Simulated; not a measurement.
Consider the formal exchange of groups at a Ge–Ge bond: `[CH3][GeH]([F])[GeH3]` + `CCOCN` → `CC[O][GeH]([CH3])[F]` + `N[CH2][GeH3]`.

Program: an electronic-structure code. Geometries: PBE0-D4/def2-TZVP. ΔE: electronic, gas phase. CCSD(T)/CBS adds triple-zeta CCSD(T) − MP2 to the extrapolated MP2 energy (def2 sets, frozen cores). DFT in def2-TZVPP. For Ge outer-core shells are correlated without core-valence functions, which leaves a few kJ/mol of doubt a bond. Scalar relativity is left out up to krypton. Each species was taken in one conformer, which may not be the lowest.

**Question.** Is it downhill or uphill in electronic energy at CCSD(T)/CBS, and by how much? (Estimate.)

**Answer.** Computed: Downhill: ΔE = -44.0 kJ/mol.

**Question.** What do these levels give: ωB97X-V, PBE, r2SCAN, PBE0, CCSD/def2-TZVPP, MP2/def2-QZVPP? (An estimate is asked.)

**Answer.** The calculation gave: ωB97X-V -36.4, PBE -21.6, r2SCAN -31.5, PBE0 -25.1, CCSD/def2-TZVPP -43.1, MP2/def2-QZVPP -51.0 kJ/mol.

Largest T1 diagnostic among the species: 0.012.

From PBE to PBE0 (25 % exact exchange), in def2-TZVPP and without D4, ΔE moves by −3.6 kJ/mol.

Wall time of a run on species here: PBE0-D4/def2-TZVP vibrational analysis, 2 min. It ran on 2 threads of Intel Xeon Platinum 8488C. Shared host; development build.
